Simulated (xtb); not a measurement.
xtb input (GFN1-xTB):

```bash
xtb mol.xyz --gfn 1 --sp --chrg 0 --uhf 0
```
mol.xyz:
```
6

C     -1.14981457    -0.05477791    -0.04502006
Si     0.54785519     0.02610017     0.02145083
H     -1.76847219     0.83159725    -0.09957680
H     -1.68390593    -0.99607076    -0.03559828
H      1.39794796    -1.17454559     0.09584332
H      1.28334497     1.30228411     0.00914054
```

Output:

```
           -------------------------------------------------
          |                Calculation Setup                |
           -------------------------------------------------

           -------------------------------------------------
          |                 G F N 1 - x T B                 |
           -------------------------------------------------

        Reference                      10.1021/acs.jctc.7b00118
      * Hamiltonian:
        H0-scaling (s, p, d)           1.850000    2.250000    2.000000
        zeta-weighting                 0.000000
      * Dispersion:
        s8                             2.400000
        a1                             0.630000
        a2                             5.000000
        s9                             0.000000
      * Repulsion:
        kExp                           1.500000
        rExp                           1.000000
      * Coulomb:
        alpha                          2.000000
        third order                    atomic
        anisotropic                    false
      * Halogen bond correction:
        rad-scale                      1.300000
        damping                        0.440000

          ...................................................
          :                      SETUP                      :
          :.................................................:
          :  # basis functions                  22          :
          :  # atomic orbitals                  21          :
          :  # shells                           13          :
          :  # electrons                        12          :
          :  # halogen bonds                     0          :
          :  max. iterations                   250          :
          :  Hamiltonian                  GFN1-xTB          :
          :  restarted?                      false          :
          :  GBSA solvation                  false          :
          :  PC potential                    false          :
          :  electronic temp.          300.0000000     K    :
          :  accuracy                    1.0000000          :
          :  -> integral cutoff          0.2500000E+02      :
          :  -> integral neglect         0.1000000E-07      :
          :  -> SCF convergence          0.1000000E-05 Eh   :
          :  -> wf. convergence          0.2000000E-04 e    :
          :  Broyden damping             0.4000000          :
          :  net charge                          0          :
          :  unpaired electrons                  0          :
          ...................................................

 iter      E             dE          RMSdq      gap      omega  full diag
   1     -6.1265910 -0.612659E+01  0.769E+00    3.63       0.0  T
   2     -6.1345674 -0.797632E-02  0.443E+00    3.47       1.0  T
   3     -6.1346992 -0.131840E-03  0.564E-01    3.57       1.0  T
   4     -6.1349439 -0.244703E-03  0.954E-02    3.50       1.0  T
   5     -6.1349721 -0.281987E-04  0.236E-02    3.52       1.7  T
   6     -6.1349734 -0.128392E-05  0.132E-02    3.51       3.1  T
   7     -6.1349743 -0.905988E-06  0.181E-04    3.51     225.5  T
   8     -6.1349743 -0.981455E-10  0.422E-05    3.51     966.4  T

   *** convergence criteria satisfied after 8 iterations ***

         #    Occupation            Energy/Eh            Energy/eV
      -------------------------------------------------------------
         1        2.0000           -0.6295386             -17.1306
         2        2.0000           -0.5660035             -15.4017
         3        2.0000           -0.5037778             -13.7085
         4        2.0000           -0.4746155             -12.9149
         5        2.0000           -0.4552756             -12.3887
         6        2.0000           -0.3841131             -10.4523 (HOMO)
         7                         -0.2551003              -6.9416 (LUMO)
         8                         -0.2149565              -5.8493
         9                         -0.1651566              -4.4941
        10                         -0.1303408              -3.5468
        11                         -0.1164701              -3.1693
       ...                                ...                  ...
        21                          1.4003405              38.1052
      -------------------------------------------------------------
                  HL-Gap            0.1290128 Eh            3.5106 eV
             Fermi-level           -0.3196067 Eh           -8.6969 eV

 SCC (total)                   0 d,  0 h,  0 min,  0.007 sec
 SCC setup                      ...        0 min,  0.000 sec (  2.439%)
 Dispersion                     ...        0 min,  0.000 sec (  0.976%)
 classical contributions        ...        0 min,  0.000 sec (  0.637%)
 integral evaluation            ...        0 min,  0.002 sec ( 25.005%)
 iterations                     ...        0 min,  0.002 sec ( 30.947%)
 molecular gradient             ...        0 min,  0.003 sec ( 36.958%)
 printout                       ...        0 min,  0.000 sec (  2.755%)

         :::::::::::::::::::::::::::::::::::::::::::::::::::::
         ::                     SUMMARY                     ::
         :::::::::::::::::::::::::::::::::::::::::::::::::::::
         :: total energy              -6.044196817270 Eh    ::
         :: gradient norm              0.032665473689 Eh/a0 ::
         :: HOMO-LUMO gap              3.510616752772 eV    ::
         ::.................................................::
         :: SCC energy                -6.134974297339 Eh    ::
         :: -> electrostatic           0.005647474535 Eh    ::
         :: repulsion energy           0.092043326012 Eh    ::
         :: dispersion energy         -0.001265845943 Eh    ::
         :: halogen bond corr.         0.000000000000 Eh    ::
         :: add. restraining           0.000000000000 Eh    ::
         :: total charge              -0.000000000000 e     ::
         :::::::::::::::::::::::::::::::::::::::::::::::::::::

           -------------------------------------------------
          |                Property Printout                |
           -------------------------------------------------

    * Orbital Energies and Occupations

         #    Occupation            Energy/Eh            Energy/eV
      -------------------------------------------------------------
         1        2.0000           -0.6295386             -17.1306
         2        2.0000           -0.5660035             -15.4017
         3        2.0000           -0.5037778             -13.7085
         4        2.0000           -0.4746155             -12.9149
         5        2.0000           -0.4552756             -12.3887
         6        2.0000           -0.3841131             -10.4523 (HOMO)
         7                         -0.2551003              -6.9416 (LUMO)
         8                         -0.2149565              -5.8493
         9                         -0.1651566              -4.4941
        10                         -0.1303408              -3.5468
        11                         -0.1164701              -3.1693
        12                         -0.0764455              -2.0802
        13                         -0.0703747              -1.9150
        14                         -0.0357917              -0.9739
        15                         -0.0157411              -0.4283
        16                          0.0441428               1.2012
        17                          0.3628364               9.8733
       ...                                ...                  ...
        21                          1.4003405              38.1052
      -------------------------------------------------------------
                  HL-Gap            0.1290128 Eh            3.5106 eV
Note: The following floating-point exceptions are signalling: IEEE_DENORMAL
normal termination of xtb
             Fermi-level           -0.3196067 Eh           -8.6969 eV

  Mulliken/CM5 charges         n(s)   n(p)   n(d)
     1C    -0.32252 -0.36643   1.000  3.323  0.000
     2Si    0.27892  0.04574   1.347  1.846  0.528
     3H     0.06646  0.12237   0.934  0.000  0.000
     4H     0.06646  0.12237   0.934  0.000  0.000
     5H    -0.04467  0.03797   1.045  0.000  0.000
     6H    -0.04467  0.03797   1.045  0.000  0.000

Wiberg/Mayer (AO) data.
largest (>0.10) Wiberg bond orders for each atom

 ---------------------------------------------------------------------------
     #   Z sym  total        # sym  WBO       # sym  WBO       # sym  WBO
 ---------------------------------------------------------------------------
     1   6 C    3.882 --     2 Si   1.983     4 H    0.912     3 H    0.912
     2  14 Si   3.988 --     1 C    1.983     6 H    0.924     5 H    0.924
     3   1 H    0.995 --     1 C    0.912
     4   1 H    0.995 --     1 C    0.912
     5   1 H    0.996 --     2 Si   0.924
     6   1 H    0.996 --     2 Si   0.924
 ---------------------------------------------------------------------------

Topologies differ in total number of bonds
Writing topology from bond orders to xtbtopo.mol

 dipole moment from electron density (au)
     X       Y       Z
   1.0050   0.0479   0.0393  total (Debye):    2.559

           -------------------------------------------------
          | TOTAL ENERGY               -6.044196817270 Eh   |
          | GRADIENT NORM               0.032665473689 Eh/α |
          | HOMO-LUMO GAP               3.510616752772 eV   |
           -------------------------------------------------

------------------------------------------------------------------------
------------------------------------------------------------------------
 total:
 SCF:
```
